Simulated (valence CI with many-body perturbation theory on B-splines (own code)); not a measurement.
## E1 transitions of Db⁹⁸⁺

Method: relativistic CI+MBPT: five valence electrons over a frozen Dirac-Fock core [He], radial functions for each j: 11 s, 11 p, 10 d, 8 f, 5 g, 2 h, with the one-electron correlation potential Σ1, the two-electron term Σ2, the three-electron term Σ3, Breit, model QED; selected CI, second order for the rest, scaled by the run's own slope (own B-spline code, finite nucleus).

The last digits are not significant, and no measured levels were compared; by estimate large intervals hold to a few tenths of a per cent, small ones and those within an open d or f shell to about a per cent. Among the levels kept, up to 6500 cm⁻¹ of a level comes from second order outside the variational space, and about a tenth of that is noise between levels of different J, which matters for small intervals.

Lines 51 to 100 of 599 in falling wavelength, among levels below 32327 eV, chosen from the strongest by gf and those to the six lowest levels. Wavelengths and rates use the calculated energies. Electric multipoles are in the length gauge, E1 and E2 with the static RPA response of the core. Weak lines are less certain than strong ones. Lines between different terms over intervals too small for the method are left out, as are lines whose strength nearly cancels.

Levels are named by their leading jj configuration (3d3/2^4 stands for four electrons in 3d with j = 3/2), which in mixed levels can hold well under half, so a name can repeat and another be missing. Letters in brackets count levels of one name in rising energy.

```csv
λ vac (nm),Upper,Lower,A (s⁻¹),S (a.u.) with core polarisation,S without
2.363,(2s 2p1/2^2 2p3/2 3d3/2) J=7/2,(2s^2 2p1/2 2p3/2 3d3/2) J=5/2 [b],3.32e+10,1.73e-03,1.73e-03
2.349,(2s 2p1/2^2 2p3/2 3d5/2) J=9/2,(2s^2 2p1/2 2p3/2 3d5/2) J=9/2,2.71e+10,1.74e-03,1.74e-03
2.347,(2s 2p1/2^2 2p3/2 3d5/2) J=3/2 [a],(2s^2 2p1/2 2p3/2 3d5/2) J=3/2 [b],2.14e+10,5.48e-04,5.48e-04
2.331,(2s 2p1/2^2 2p3/2 3d5/2) J=7/2 [a],(2s^2 2p1/2 2p3/2 3d5/2) J=7/2 [b],2.75e+10,1.37e-03,1.38e-03
2.317,(2s 2p1/2^2 2p3/2 3s) J=5/2,(2s^2 2p1/2 2p3/2 3s) J=5/2,3.03e+10,1.12e-03,1.12e-03
2.307,(2s 2p1/2^2 2p3/2 3d5/2) J=9/2,(2s^2 2p1/2 2p3/2 3d5/2) J=7/2 [a],1.09e+11,6.61e-03,6.62e-03
2.307,(2s 2p1/2^2 2p3/2 3p3/2) J=7/2,(2s^2 2p1/2 2p3/2 3p3/2) J=7/2,1.97e+10,9.53e-04,9.54e-04
2.305,(2s 2p1/2^2 2p3/2 3p3/2) J=5/2 [a],(2s^2 2p1/2 2p3/2 3p3/2) J=5/2 [b],1.39e+10,5.03e-04,5.04e-04
2.293,(2s 2p1/2^2 2p3/2 3d5/2) J=7/2 [a],(2s^2 2p1/2 2p3/2 3d5/2) J=5/2 [b],5.68e+10,2.70e-03,2.71e-03
2.276,(2s 2p1/2^2 2p3/2 3d3/2) J=7/2,(2s^2 2p1/2 2p3/2 3d3/2) J=7/2,3.03e+10,1.41e-03,1.41e-03
2.271,(2s 2p1/2^2 2p3/2 3d3/2) J=5/2 [a],(2s^2 2p1/2 2p3/2 3d3/2) J=3/2 [a],2.30e+10,7.98e-04,7.99e-04
2.262,(2s 2p1/2^2 2p3/2 3s) J=5/2,(2s^2 2p1/2 2p3/2 3s) J=3/2 [a],2.76e+10,9.46e-04,9.48e-04
2.257,(2s 2p1/2^2 2p3/2 3d3/2) J=5/2 [a],(2s^2 2p1/2 2p3/2 3d3/2) J=5/2 [a],3.24e+10,1.10e-03,1.10e-03
2.244,(2s 2p1/2^2 2p3/2 3d5/2) J=5/2 [a],(2s^2 2p1/2 2p3/2 3d5/2) J=5/2 [a],3.40e+10,1.14e-03,1.14e-03
2.238,(2s 2p1/2 2p3/2^3) J=5/2,(2s^2 2p3/2^3) J=3/2,4.57e+10,1.52e-03,1.52e-03
2.235,(2s 2p1/2^2 2p3/2 3d5/2) J=5/2 [a],(2s^2 2p1/2 2p3/2 3d5/2) J=3/2 [a],5.48e+10,1.81e-03,1.81e-03
2.231,(2s 2p1/2^2 2p3/2 3p1/2) J=5/2,(2s^2 2p1/2 2p3/2 3p1/2) J=5/2,3.29e+10,1.08e-03,1.08e-03
2.225,(2s 2p1/2^2 2p3/2 3d5/2) J=1/2,(2s^2 2p1/2 2p3/2 3d5/2) J=3/2 [b],6.38e+10,6.94e-04,6.95e-04
2.224,(2s 2p1/2^2 2p3/2 3d3/2) J=3/2 [a],(2s^2 2p1/2 2p3/2 3d3/2) J=3/2 [a],2.60e+10,5.65e-04,5.66e-04
2.213,(2s 2p1/2^2 2p3/2 3p3/2) J=3/2 [a],(2s^2 2p1/2 2p3/2 3p3/2) J=3/2 [a],3.08e+10,6.58e-04,6.59e-04
2.203,(2s 2p1/2^2 2p3/2 3p1/2) J=5/2,(2s^2 2p1/2 2p3/2 3p1/2) J=3/2 [a],1.85e+10,5.87e-04,5.88e-04
2.183,(2s 2p1/2^2 2p3/2 3p1/2) J=3/2 [a],(2s^2 2p1/2 2p3/2 3p1/2) J=3/2 [a],3.99e+10,8.20e-04,8.21e-04
2.174,(2s 2p1/2^2 2p3/2 3d5/2) J=7/2 [a],(2s^2 2p1/2 2p3/2 3d5/2) J=9/2,1.27e+10,5.16e-04,5.17e-04
2.169,(2s 2p1/2^2 2p3/2 3p1/2) J=3/2 [a],(2s^2 2p1/2 2p3/2 3p1/2) J=1/2,4.22e+10,8.50e-04,8.51e-04
2.165,(2s 2p1/2^2 2p3/2 3d5/2) J=3/2 [a],(2s^2 2p1/2 2p3/2 3d5/2) J=5/2 [a],4.69e+10,9.40e-04,9.42e-04
2.161,(2s 2p1/2^2 2p3/2 3s) J=3/2 [a],(2s^2 2p1/2 2p3/2 3s) J=3/2 [b],2.80e+10,5.57e-04,5.58e-04
2.121,(2s 2p1/2^2 2p3/2 3s) J=3/2 [a],(2s^2 2p1/2 2p3/2 3s) J=1/2,3.09e+10,5.81e-04,5.82e-04
2.109,(2s 2p1/2^2 2p3/2 3p3/2) J=5/2 [a],(2s^2 2p1/2 2p3/2 3p3/2) J=7/2,1.68e+10,4.67e-04,4.67e-04
2.087,(2s 2p1/2^2 2p3/2^2) J=5/2,(2s^2 2p1/2 2p3/2^2) J=5/2,4.55e+10,1.22e-03,1.23e-03
2.064,(2s 2p1/2^2 2p3/2 3p3/2) J=1/2 [a],(2s^2 2p1/2 2p3/2 3p3/2) J=3/2 [a],5.92e+10,5.14e-04,5.14e-04
2.046,(2s^2 2p1/2 2p3/2 3d5/2) J=5/2 [a],(2s^2 2p1/2 2p3/2 3p3/2) J=5/2 [b],1.96e+11,4.96e-03,4.96e-03
2.045,(2s^2 2p1/2 2p3/2 3d5/2) J=1/2,(2s^2 2p1/2 2p3/2 3p3/2) J=1/2 [b],3.24e+11,2.74e-03,2.74e-03
2.044,(2s^2 2p1/2 2p3/2 3d5/2) J=3/2 [b],(2s^2 2p1/2 2p3/2 3p3/2) J=1/2 [b],4.20e+11,7.08e-03,7.08e-03
2.035,(2s^2 2p1/2 2p3/2 3d5/2) J=3/2 [a],(2s^2 2p1/2 2p3/2 3p3/2) J=3/2 [b],2.96e+11,4.94e-03,4.94e-03
2.033,(2s 2p1/2^2 2p3/2^2) J=5/2,(2s^2 2p1/2 2p3/2^2) J=3/2,5.81e+10,1.45e-03,1.45e-03
2.028,(2s^2 2p1/2 2p3/2 3d5/2) J=5/2 [a],(2s^2 2p1/2 2p3/2 3p3/2) J=3/2 [b],7.73e+10,1.91e-03,1.91e-03
1.999,(2s 2p1/2^2 2p3/2 3d5/2) J=5/2 [a],(2s 2p1/2^2 2p3/2 3p3/2) J=5/2 [a],3.83e+11,9.04e-03,9.05e-03
1.997,(2s 2p1/2^2 2p3/2 3d5/2) J=3/2 [b],(2s 2p1/2^2 2p3/2 3p3/2) J=1/2 [b],7.07e+11,1.11e-02,1.11e-02
1.992,(2s^2 2p1/2 2p3/2 3d5/2) J=5/2 [b],(2s^2 2p1/2 2p3/2 3p3/2) J=5/2 [b],1.42e+11,3.32e-03,3.32e-03
1.984,(2s 2p1/2^2 2p3/2 3d5/2) J=7/2 [a],(2s 2p1/2^2 2p3/2 3p3/2) J=5/2 [a],7.29e+11,2.25e-02,2.25e-02
1.983,(2s 2p1/2^2 2p3/2 3d5/2) J=5/2 [b],(2s 2p1/2^2 2p3/2 3p3/2) J=3/2 [b],8.42e+11,1.94e-02,1.94e-02
1.975,(2s^2 2p1/2 2p3/2 3d5/2) J=5/2 [b],(2s^2 2p1/2 2p3/2 3p3/2) J=3/2 [b],5.67e+11,1.29e-02,1.29e-02
1.972,(2s 2p1/2^2 2p3/2 3d5/2) J=3/2 [a],(2s 2p1/2^2 2p3/2 3p3/2) J=1/2 [a],3.57e+11,5.40e-03,5.40e-03
1.965,(2s^2 2p1/2 2p3/2 3d5/2) J=7/2 [b],(2s^2 2p1/2 2p3/2 3p3/2) J=5/2 [b],8.17e+11,2.45e-02,2.45e-02
1.963,(2s 2p1/2^2 2p3/2 3d5/2) J=3/2 [b],(2s 2p1/2^2 2p3/2 3p3/2) J=3/2 [b],2.62e+11,3.92e-03,3.92e-03
1.963,(2s 2p1/2^2 2p3/2 3d5/2) J=7/2 [b],(2s 2p1/2^2 2p3/2 3p3/2) J=5/2 [b],9.80e+11,2.92e-02,2.93e-02
1.959,(2s 2p1/2^2 2p3/2 3d5/2) J=9/2,(2s 2p1/2^2 2p3/2 3p3/2) J=7/2,9.26e+11,3.44e-02,3.44e-02
1.959,(2s^2 2p1/2 2p3/2 3d5/2) J=7/2 [a],(2s^2 2p1/2 2p3/2 3p3/2) J=7/2,3.43e+10,1.02e-03,1.02e-03
1.955,(2s^2 2p1/2^2 3d5/2) J=5/2,(2s^2 2p1/2^2 3p3/2) J=3/2,1.05e+12,2.31e-02,2.31e-02
1.935,(2s 2p1/2^2 2p3/2 3d5/2) J=3/2 [a],(2s 2p1/2^2 2p3/2 3p3/2) J=5/2 [a],1.00e+11,1.44e-03,1.44e-03
```

Cost: a run of the calculation behind this took 1.9 min of wall time on one thread of Arm Neoverse V1. The host was shared, so the time is rough.
